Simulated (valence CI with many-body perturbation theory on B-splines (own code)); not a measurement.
# Lv CXII: what each term of the Hamiltonian does

Calculated by configuration interaction combined with many-body perturbation theory (CI+MBPT): three valence electrons over a frozen Dirac-Fock core [He], a basis of 11 s, 11 p, 9 d, 7 f, 5 g, 2 h, 1 i functions for each j, with the one-electron correlation potential Σ1, the two-electron term Σ2, the three-electron term Σ3, Breit, model QED; selected CI, second order for the rest (own B-spline code, finite nucleus).

The last digits are not significant, and no measured levels were compared; by estimate large intervals hold to a few tenths of a per cent, small ones and those within an open d or f shell to about a per cent. The start configuration was taken from a lighter ion of the sequence.

Each rung adds one term. CI alone is the Dirac-Coulomb CI over the frozen core; QED comes last and gives the full result, which names the levels. Energies are above (2s^2 2p1/2) J=1/2 on the same rung, in Ry.

Levels are named by their leading jj configuration (3d3/2^4 stands for four electrons in 3d with j = 3/2), which in mixed levels can hold well under half, so a name can repeat and another be missing. Letters in brackets count levels of one name in rising energy.

```
                     Level  CI alone     Σ1     Σ2     Σ3   Breit     QED    Full
        (2s 2p1/2^2) J=1/2      30.3  -0.09  -0.07  -0.01   +9.56   -6.63    33.1
        (2s^2 2p3/2) J=3/2    1043.7  +0.09  -0.01  -0.01  -11.50   -1.03  1031.2
(2s 2p1/2 2p3/2) J=3/2 [a]    1060.0   0.00  -0.03  -0.01   -3.85   -7.47  1048.7
    (2s 2p1/2 2p3/2) J=5/2    1066.3   0.00  -0.04  -0.01   -7.95   -7.47  1050.8
(2s 2p1/2 2p3/2) J=3/2 [b]    1075.9   0.00  -0.05  -0.02   -5.32   -7.48  1063.0
    (2s 2p1/2 2p3/2) J=1/2    1075.1   0.00  -0.06  -0.02   -3.92   -7.48  1063.6
     (2p1/2^2 2p3/2) J=3/2    1105.5  -0.08  -0.11  -0.02   +4.77  -13.89  1096.2
        (2s 2p3/2^2) J=5/2    2109.4  +0.10  -0.03  -0.02  -17.64   -8.32  2083.5
        (2s 2p3/2^2) J=1/2    2122.0  +0.10  -0.03  -0.02  -14.00   -8.34  2099.7
        (2s 2p3/2^2) J=3/2    2123.9  +0.10  -0.05  -0.02  -15.66   -8.34  2100.0
     (2p1/2 2p3/2^2) J=3/2    2142.3  +0.01  -0.07  -0.02   -8.36  -15.00  2118.9
     (2p1/2 2p3/2^2) J=5/2    2145.9  +0.01  -0.07  -0.02  -11.40  -15.00  2119.4
     (2p1/2 2p3/2^2) J=1/2    2151.3  +0.01  -0.06  -0.02   -7.34  -15.01  2128.8
           (2s^2 3s) J=1/2    2559.1  +0.11  -0.01  -0.02  -12.44   -0.31  2546.4
        (2s^2 3p1/2) J=1/2    2568.1  +0.08  -0.01  -0.02  -10.02   -2.58  2555.5
   (2s 2p1/2 3s) J=1/2 [a]    2574.3  +0.02  -0.02  -0.02   -5.06   -6.58  2562.6
       (2s 2p1/2 3s) J=3/2    2578.7  +0.02  -0.03  -0.02   -7.59   -6.63  2564.4
(2s 2p1/2 3p1/2) J=1/2 [a]    2580.7   0.00  -0.02  -0.02   -2.68   -8.68  2569.3
    (2s 2p1/2 3p1/2) J=3/2    2585.5   0.00  -0.03  -0.02   -5.95   -8.66  2570.8
```

The middle columns are the shifts that each term adds.

(1) How does the ionisation energy move along the ladder, and which term matters most?

## Answers

(1) CI alone 59417, + Σ1 59418, + Σ2 59418, + Σ3 59418, + Breit 59221, + QED 59182 eV. The largest step is Breit, -197 eV.

Time and hardware: the calculation behind this took 1.8 min on one thread of Arm Neoverse V1. The host was shared, so the time is rough.
